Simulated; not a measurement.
Exchange energies: the exact (Fock) value of the Kohn-Sham orbitals and density-functional approximations, in hartree. Species: C2+ [He] 2s2; Ar3+ [Ne] 3s2 3p3; Rg [Rn] 5f14 6d10 7s1; Yb2+ [Xe] 4f14; Ru3+ [Kr] 4d5. Method: non-relativistic Kohn-Sham, PBE, spin-polarised, spherical densities, point nucleus; computed with a radial shooting solver on a logarithmic mesh with Libxc functionals. Every spin shell is full or empty, so the densities are truly spherical. Functionals are evaluated on that one density, not self-consistently.

| functional | C2+ | Ar3+ | Rg | Yb2+ | Ru3+ |
|---|---|---|---|---|---|
| exact | -4.30517 | -29.0198 | -586.915 | -275.590 | -128.350 |
| LDA | -3.7527 | -26.758 | -567.58 | -265.10 | -121.71 |
| B88 | -4.2987 | -29.013 | -587.04 | -276.51 | -128.34 |
| PBEsol | -4.0784 | -28.022 | -577.55 | -271.05 | -125.25 |
| revPBE | -4.3171 | -28.974 | -585.22 | -275.61 | -127.95 |
| OPTX | -4.3055 | -29.048 | -600.07 | -281.08 | -129.72 |
| AM05 | -3.8697 | -27.038 | -568.41 | -265.73 | -122.20 |
| SOGGA | -4.0723 | -28.010 | -577.52 | -271.03 | -125.23 |
| B86b | -4.3015 | -29.036 | -586.60 | -276.35 | -128.31 |
| r2SCAN | -4.2888 | -29.017 | -585.33 | -275.71 | -128.23 |
| Tao-Mo | -4.3340 | -28.962 | -581.96 | -273.98 | -127.33 |
| TASK | -4.1886 | -28.156 | -577.42 | -270.72 | -125.39 |
| MVS | -4.2821 | -28.950 | -586.95 | -276.28 | -128.41 |

Run times: 5 timed runs behind this took 0.06 to 0.29 s of wall time each (median 0.15 s), on one thread (processor not recorded).
